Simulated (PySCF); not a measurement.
Structure problem from calculated spectra and properties.

Formula: C2H12AlNSSi.

| Item | Value |
| --- | --- |
| Dipole | 4.95 D [wB97X-D/def2-SVPD] |
| Valence photoelectron | vertical ionisation energy: 8.75 eV [ΔSCF wB97X-D/def2-SVPD] |
| NMR, other nuclei | isotropic shieldings of nuclei other than C and H, by class: 257 (1 N), 419 (1 Al), 407 (1 Si), 592 (1 S) ppm [GIAO PBE0/pcSseg-1] |
| 1H NMR | chemical shifts (computed TMS as zero) by class: 4.71 (3 H), 4.08 (2 H), 2.05 (6 H), -0.67 (1 H) ppm [GIAO PBE0/pcSseg-1] |
| Triplet | lowest triplet excitation (Tamm–Dancoff): 5.71 eV [TDA wB97X-D/def2-SVPD] |
| UV, first state | lowest singlet excitation: 5.92 eV (210 nm, f = 0.008) [TDDFT wB97X-D/def2-SVPD] |
| Rotational structure | rotational constants A, B, C: 3.189, 0.855, 0.784 GHz [PBE0-D3(BJ)/def2-SVP] |
| 13C NMR | chemical shifts (computed TMS as zero) by class: 21.4 (2 C) ppm [GIAO PBE0/pcSseg-1] |
| Polarisability | 111.9 au [wB97X-D/def2-SVPD] |
| UV, strongest line | among the 10 lowest singlet transitions: S8 at 7.45 eV (166 nm, f = 0.059) [TDDFT wB97X-D/def2-SVPD] |

Gas-phase values; electronic properties from PySCF, density fitting. Levels stand in brackets. One conformer (not necessarily the lowest) at the PBE0-D3(BJ)/def2-SVP geometry, without solvent, vibrations or thermal averaging. NMR classes are plain means over equivalent atoms (diastereotopic ones count apart unless rotation or inversion swaps them), as if these changed places fast.

Question: Propose a structure and show how it fits.

Answer: Numbering: `[CH3:1][S+:2]([CH3:3])[AlH2-:4][NH:5][SiH3:6]`. 2 carbons fall into 1 class: S-methyl carbon [C1/C3] (21.4 ppm, 2 C, up to 3.0 ppm apart in this geometry). Hydrogen classes from least to most shielded: 3 H on an SiH3 silicon, Si6 (4.71 ppm), 2 H on an aluminium bonded to N, S and 2 H, Al4 (4.08 ppm), 6 H on 2 S-methyl carbons, C1/C3 (2.05 ppm, a mean of values up to 0.6 ppm apart in this geometry), 1 H on a silicon-bound nitrogen, N5 (-0.67 ppm). The other shieldings belong to: 257 ppm, silicon-bound nitrogen [N5]; 419 ppm, aluminium bonded to N, S and 2 H [Al4]; 407 ppm, SiH3 silicon [Si6]; 592 ppm, sulfur bonded to Al and 2 C [S2]. The first electron is taken from the HOMO, whose largest Löwdin shares are 0.52 on the silicon-bound nitrogen, 0.12 on the SiH3 silicon, 0.08 on the sulfur bonded to Al and 2 C and 0.06 on an Si–H hydrogen. The optimised geometry has point group C1 and is an asymmetric top. Structure: `[NH]([SiH3])[AlH2-][S+](C)C`. The assignments are read from this structure; whether some other isomer fits the data as well wasn't checked.

Shape of the structure used: `[CH3:1][S+:2]([CH3:3])[AlH2-:4][NH:5][SiH3:6]`: C1–S2–Al4–N5 60°, S2–Al4–N5–Si6 83°.

Wall-clock times with 18 atoms in the input: PBE0/pcSseg-1 NMR shielding, 28 s; TDDFT wB97X-D/def2-SVPD, 3.1 min; PBE0-D3(BJ)/def2-SVP geometry optimisation, 3.6 min. They ran on one thread of Arm Neoverse V1. Each time covers all that its run computed. The hosts were shared with other jobs, which can slow a run.
